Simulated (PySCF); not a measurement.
C8H15PS.
Structure used (PBE0-D3(BJ)/def2-SVP), in Å, numbered top down from 1:
```
atom  x, y, z in Å
C1    -3.0580    1.4704   -0.3007
C2    -2.3246    0.4326   -0.7021
P3    -1.1697   -0.3977    0.4235
C4    -1.6562   -2.1508    0.3396
S5    -1.1392    0.3322    2.2388
C6     0.4449   -0.3074   -0.4494
C7     0.8716    1.1599   -0.6712
C8     2.3691    1.1746   -0.3720
C9     2.4871    0.1967    0.7910
C10    1.5778   -0.9631    0.3820
H11   -3.7516    1.9816   -0.9750
H12   -2.9709    1.8284    0.7323
H13   -2.3867    0.0478   -1.7279
H14   -2.6380   -2.2541    0.8217
H15   -1.7094   -2.5029   -0.7017
H16   -0.9243   -2.7501    0.8987
H17    0.3091   -0.8315   -1.4104
H18    0.6127    1.5238   -1.6760
H19    0.3527    1.8055    0.0580
H20    2.7475    2.1817   -0.1401
H21    2.9377    0.8011   -1.2417
H22    2.0822    0.6626    1.7038
H23    3.5189   -0.1222    1.0023
H24    1.2019   -1.5109    1.2601
H25    2.1237   -1.6835   -0.2475
```

Computed with PySCF at PBE0/pcSseg-1, non-relativistic, on one gas-phase PBE0-D3(BJ)/def2-SVP geometry that isn't relaxed in the solvent. The solvent is an IEF-PCM continuum (cavity from Bondi-type radii × 1.2). Only the electrostatic response of the medium enters.

| run | E − E(gas) (kJ/mol) | HOMO (eV) | HOMO–LUMO gap (eV) | dipole (D) |
| --- | --- | --- | --- | --- |
| gas | 0.00 | -6.29 | 5.59 | 4.36 |
| P | -34.88 | -6.76 | 6.16 | 6.81 |
| Q | -33.82 | -6.74 | 6.14 | 6.72 |

The runs were made in acetonitrile and water. Which run belongs to which solvent?

P = water, Q = acetonitrile. The dielectric constants are 35.69 (acetonitrile), 78.36 (water), and the energy falls further as ε rises. In this model the ground state sees the solvent through ε alone.

How constant is the ratio of the lowering to (ε − 1)/(2ε + 1)?

```tsv
solvent	(ε − 1)/(2ε + 1)	E − E(gas) (kJ/mol)	ratio (kJ/mol)	polarisation term (kJ/mol)
acetonitrile	0.479	-33.82	-70.6	-45.00
water	0.490	-34.88	-71.1	-46.88
```

The ratio changes by +0.8 % in size from acetonitrile to water. The polarisation term is half the interaction of the solute with the induced surface charges.

Timing: 3 timed runs behind this (PBE0/pcSseg-1 NMR shielding; inputs of 25 atoms) needed 76 to 81 s of wall time each, on one thread of Arm Neoverse V1. The hosts were shared with other jobs, which can slow a run.
